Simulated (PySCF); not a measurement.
Bonds: Pd1-C2, Pd1-C3, Pd1-C4, Pd1-C5, Pd1-C6, Pd1-S12, Pd1-P17, C2-C3, C2-C6, C3-C4, C4-C5, C5-C6, S12-C13. C2 carries H7; C3 carries H8; C4 carries H9; C5 carries H10; C6 carries H11; C13 carries H14, H15, H16; P17 carries H18, H19, H20.

Geometry: PBE0-D3(BJ)/def2-SVP; GIAO absolute shieldings from PySCF 2.14, gas phase, scalar relativity only through the core potential, averaged over equivalent atoms.

At KT2/pcSseg-1 (def2-TZVP on Pd) (245 basis functions, 3.8 min wall time on 1 thread of an Intel Xeon, shared host):
| atoms | σ (ppm) |
| --- | --- |
| C2/C3/C4/C5/C6 | 90.1 |
| C13 | 159.9 |
| H7/H8/H9/H10/H11 | 25.57 |
| H18/H19/H20 | 26.75 |
| H14/H15/H16 | 29.37 |
| S12 | 714.3 |
| P17 | 475.8 |

**Question.** What do these become at PBE0/pcSseg-1 (def2-TZVP on Pd)?

**Answer.** 
```json
{"atoms": "C2/C3/C4/C5/C6", "σ at PBE0/pcSseg-1 (def2-TZVP on Pd)": "83.9", "change": "-6.2"}
{"atoms": "C13", "σ at PBE0/pcSseg-1 (def2-TZVP on Pd)": "163.2", "change": "+3.3"}
{"atoms": "H7/H8/H9/H10/H11", "σ at PBE0/pcSseg-1 (def2-TZVP on Pd)": "25.60", "change": "+0.03"}
{"atoms": "H18/H19/H20", "σ at PBE0/pcSseg-1 (def2-TZVP on Pd)": "27.04", "change": "+0.29"}
{"atoms": "H14/H15/H16", "σ at PBE0/pcSseg-1 (def2-TZVP on Pd)": "29.66", "change": "+0.29"}
{"atoms": "S12", "σ at PBE0/pcSseg-1 (def2-TZVP on Pd)": "798.1", "change": "+83.8"}
{"atoms": "P17", "σ at PBE0/pcSseg-1 (def2-TZVP on Pd)": "455.9", "change": "-19.9"}
```

The largest change is at S12 (sulfur bonded to C, Pd). Cost: 245 basis functions, 3.4 min wall time on 1 thread of an Intel Xeon, shared host.

Pd is described by an effective core potential, so it has no shielding of its own here; spin–orbit effects on the atoms bonded to it, which can be large, are absent, and the values of these neighbours are rough.
